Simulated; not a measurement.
Reactions of `B[SiH](N)P`.

Gas-phase electronic energies from the program, PBE0-D4/def2-TZVP geometries. CBS: MP2 limit from def2 TZ/QZ plus the TZ coupled-cluster correction, frozen cores. This one scheme is used for every species. def2 core potentials past Kr. For Sn outer-core shells are correlated without core-valence functions, which leaves a few kJ/mol of doubt a bond. Each species was taken in one conformer, which may not be the lowest.

```
                                                                        reaction  MP2/CBS(def2) (kJ/mol)  CCSD(T)/CBS(def2) (kJ/mol)
                                            `B[SiH](N)P` + H₂ → `N[SiH2]P` + BH₃                     -18                         -23
                                  `B[SiH](N)P` + `N=C=O` → `O=C=NP` + `B[SiH2]N`                      52                          48
                                  `B[SiH](N)P` + `CNCF` → `BN(C)CF` + `N[SiH2]P`                    -155                        -155
`B[SiH](N)P` + `[SiH3][SiH2]N[SiH2]Cl` → `BN([SiH2][SiH3])[SiH2]Cl` + `N[SiH2]P`                    -134                        -133
                                `B[SiH](N)P` + `OB(F)F` → `FB(F)OP` + `B[SiH2]N`                      74                          65
           `B[SiH](N)P` + `F[CH2][SnH2][F]` → `N[SiH](F)P` + `[BH2][SnH2][CH2]F`                    -102                        -102
             `B[SiH](N)P` + `N[SiH](F)CF` → `B[C@@H](F)[Si@@H](N)F` + `N[SiH2]P`                     -28                         -30
                              `B[SiH](N)P` + `N[SiH3]` → `[SiH3]NP` + `B[SiH2]N`                      58                          52
                                                    `B[SiH](N)P` → `BP(N)[SiH3]`                      26                          24
                                    `B[SiH](N)P` + `N#CO` → `BOC#N` + `N[SiH2]P`                    -135                        -136
```

Largest T1 diagnostic: 0.018, for `N=C=O`.

Wall times of runs on species here (2 to 15 atoms): PBE0-D4/def2-TZVP relaxation (23 runs), 0.15 to 84 s each on 2 to 4 threads, plus one NVIDIA H100 GPU for one of the runs; PBE0-D4/def2-TZVP vibrational analysis (20 runs), 0.15 s to 6.3 min each on 2 to 4 threads. They ran on various AMD EPYC, Arm Neoverse and Intel Xeon processors (where recorded). Some hosts and some GPUs were shared, so the times are rough. The program was a development build.
